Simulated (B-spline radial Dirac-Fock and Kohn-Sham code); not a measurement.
**Form factor and incoherent scattering function of Fm⁵³⁺**

System: the Fm⁵³⁺ ion in the configuration 1s2 2s2 2p6 3s2 3p6 3d10 4s2 4p6 4d10 4f1.

These are calculated numbers from an atomic code on a B-spline grid; the model is relativistic Hartree-Fock (Dirac-Fock) wave functions, averaged over the configuration. f₀ is the Fourier transform of the spherical electron density, S the Waller-Hartree incoherent function, and s = sin θ/λ. The electron scattering factor follows from the Mott-Bethe formula f_e = 0.023934 Å⁻¹·(Z − f₀)/s².

| s (Å⁻¹) | f₀ | S | f_e (Å) |
| --- | --- | --- | --- |
| 0 | 47.000 | 0.000 | – |
| 0.05 | 46.962 | 0.031 | 507.763 |
| 0.1 | 46.849 | 0.122 | 127.212 |
| 0.15 | 46.661 | 0.272 | 56.739 |
| 0.2 | 46.400 | 0.481 | 32.072 |
| 0.25 | 46.067 | 0.745 | 20.653 |
| 0.3 | 45.666 | 1.061 | 14.449 |
| 0.35 | 45.198 | 1.425 | 10.707 |
| 0.4 | 44.668 | 1.835 | 8.277 |
| 0.45 | 44.079 | 2.285 | 6.609 |
| 0.5 | 43.436 | 2.771 | 5.415 |
| 0.6 | 42.001 | 3.833 | 3.856 |
| 0.7 | 40.404 | 4.984 | 2.911 |
| 0.8 | 38.682 | 6.190 | 2.293 |
| 0.9 | 36.877 | 7.422 | 1.865 |
| 1 | 35.029 | 8.655 | 1.555 |
| 1.1 | 33.173 | 9.872 | 1.322 |
| 1.2 | 31.344 | 11.063 | 1.141 |
| 1.4 | 27.875 | 13.339 | 0.881 |
| 1.6 | 24.786 | 15.473 | 0.703 |
| 1.8 | 22.158 | 17.478 | 0.575 |
| 2 | 20.000 | 19.367 | 0.479 |
| 2.5 | 16.295 | 23.568 | 0.321 |
| 3 | 14.002 | 26.952 | 0.229 |
| 3.5 | 12.176 | 29.582 | 0.172 |
| 4 | 10.476 | 31.664 | 0.134 |
| 5 | 7.624 | 34.855 | 0.088 |
| 6 | 5.883 | 37.258 | 0.063 |

f₀ starts at the number of electrons, 47, and has fallen to half at s ≈ 1.70 Å⁻¹. The sum of ⟨r²⟩ over the electrons is 2.057 bohr². For an ion f_e diverges as s goes to zero, because of the net charge.
